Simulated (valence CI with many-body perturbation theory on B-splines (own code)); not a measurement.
## Level structure of Rf⁷³⁺

Level of theory: configuration interaction combined with many-body perturbation theory (CI+MBPT): three valence electrons over a frozen Dirac-Fock core [Ar] 3d10, radial functions for each j: 9 s, 9 p, 8 d, 6 f, 3 g, 1 h, with the one-electron correlation potential Σ1, the two-electron term Σ2, the three-electron term Σ3, Breit, model QED; selected CI, second order for the rest, scaled by the run's own slope (own B-spline code, finite nucleus).

No measured spectrum was set against this ion. As an estimate, large intervals hold to a few tenths of a per cent, small ones and those within an open d or f shell to about a per cent.

Levels 1 to 33 of 33, with energies above the lowest level, (4s^2 4p1/2) J=1/2. "Leading %" is the weight of the configuration and term that name the level; weights of strongly mixed levels are sums over their largest components and can fall short, so below about 35 % the name and the second component can differ from the true leading terms, or belong to a minority configuration. In the jj column 3d3/2^4 stands for four electrons in 3d with j = 3/2. Lifetimes count E1, E2, E3, M1 and M2 decay at the calculated energies, and are blank where another channel may lead or the interval is too uncertain; long ones can be off by a factor of two.

```csv
No.,Configuration,Term,J,E (Ry),Leading %,Second component,Lifetime,Leading jj
1,4s²4p,²P°,1/2,0.00,100,,,4s^2 4p1/2 (100 %)
2,4s4p²,⁴P,1/2,13.69,48,32 % 4s4p² ²S,9.66 ps,4s 4p1/2^2 (100 %)
3,4s²4p,²P°,3/2,45.95,100,,315 ps,4s^2 4p3/2 (100 %)
4,4s4p²,⁴P,3/2,57.89,87,10 % 4s4p² ²D,6.36 ps,4s 4p1/2 4p3/2 (100 %)
5,4s4p²,²D,5/2,58.96,64,35 % 4s4p² ⁴P,22.4 ps,4s 4p1/2 4p3/2 (99 %)
6,4s4p²,²D,3/2,60.29,55,37 % 4s4p² ²P,114 fs,4s 4p1/2 4p3/2 (95 %)
7,4s4p²,²P,1/2,60.51,68,32 % 4s4p² ⁴P,65.2 fs,4s 4p1/2 4p3/2 (100 %)
8,4s²4d,²D,3/2,66.23,95,,49.5 fs,4s^2 4d3/2 (95 %)
9,4p³,²P°,3/2,73.90,46,26 % 4p³ ²D°,163 fs,4p1/2^2 4p3/2 (94 %)
10,4s²4d,²D,5/2,74.82,99,,636 fs,4s^2 4d5/2 (99 %)
11,4s4p4d,⁴F°,3/2,77.13,75,19 % 4s4p4d ²D°,1.55 ps,4s 4p1/2 4d3/2 (98 %)
12,4s4p4d,⁴F°,5/2,78.16,39,35 % 4s4p4d ²F°,8.73 ps,4s 4p1/2 4d3/2 (99 %)
13,4s4p4d,⁴D°,1/2,79.72,53,41 % 4s4p4d ²P°,53.9 fs,4s 4p1/2 4d3/2 (100 %)
14,4s4p4d,²P°,3/2,80.04,32,28 % 4s4p4d ⁴D°,43.9 fs,4s 4p1/2 4d3/2 (96 %)
15,4s4p4d,⁴P°,5/2,86.89,39,32 % 4s4p4d ⁴D°,659 fs,4s 4p1/2 4d5/2 (100 %)
16,4s4p4d,²F°,7/2,87.74,40,37 % 4s4p4d ⁴F°,764 fs,4s 4p1/2 4d5/2 (99 %)
17,4s4p4d,²F°,5/2,88.43,51,23 % 4s4p4d ²D°,692 fs,4s 4p1/2 4d5/2 (99 %)
18,4s4p4d,²P°,3/2,88.60,39,32 % 4s4p4d ²D°,437 fs,4s 4p1/2 4d5/2 (98 %)
19,4p²4d,²D,3/2,92.76,43,32 % 4p²4d ⁴F,2.81 ps,4p1/2^2 4d3/2 (99 %)
20,4s²4f,²F°,5/2,95.21,99,,1.01 ps,4s^2 4f5/2 (99 %)
21,4s²4f,²F°,7/2,98.05,98,,1.63 ps,4s^2 4f7/2 (98 %)
22,4p²4d,²D,5/2,102.37,36,18 % 4p²4d ⁴D,673 fs,4p1/2^2 4d5/2 (97 %)
23,4s4p²,⁴P,5/2,104.37,64,35 % 4s4p² ²D,264 fs,4s 4p3/2^2 (99 %)
24,4s4p²,²S,1/2,106.40,67,20 % 4s4p² ⁴P,91.1 fs,4s 4p3/2^2 (100 %)
25,4s4p²,²P,3/2,106.69,56,31 % 4s4p² ²D,45.7 fs,4s 4p3/2^2 (96 %)
26,4s4p4f,⁴G,5/2,107.14,67,12 % 4s4p4f ⁴F,846 fs,4s 4p1/2 4f5/2 (99 %)
27,4s4p4f,⁴G,7/2,108.03,38,28 % 4s4p4f ²G,939 fs,4s 4p1/2 4f5/2 (98 %)
28,4s4p4f,²D,5/2,108.60,30,24 % 4s4p4f ²F,883 fs,4s 4p1/2 4f5/2 (98 %)
29,4s4p4f,⁴F,3/2,108.69,46,39 % 4s4p4f ²D,485 fs,4s 4p1/2 4f5/2 (96 %)
30,4s4p4f,⁴D,7/2,110.19,38,27 % 4s4p4f ⁴F,1.78 ps,4s 4p1/2 4f7/2 (99 %)
31,4s4p4f,²G,9/2,111.09,41,32 % 4s4p4f ⁴G,1.92 ps,4s 4p1/2 4f7/2 (100 %)
32,4s4p4f,²G,7/2,111.38,44,27 % 4s4p4f ²F,1.63 ps,4s 4p1/2 4f7/2 (99 %)
33,4s4p4f,²D,5/2,111.57,42,30 % 4s4p4f ²F,1.28 ps,4s 4p1/2 4f7/2 (96 %)
```

The ionisation energy to 4s² ¹S0 of the next ion comes out as 6204.8 eV (NIST: 6200 ± 90 eV (theoretical)). All 33 levels together are meant to be complete up to 115.53 Ry.

Cost: the run behind this needed 29 s on one thread of Arm Neoverse V2. The host was shared, so the time is rough.
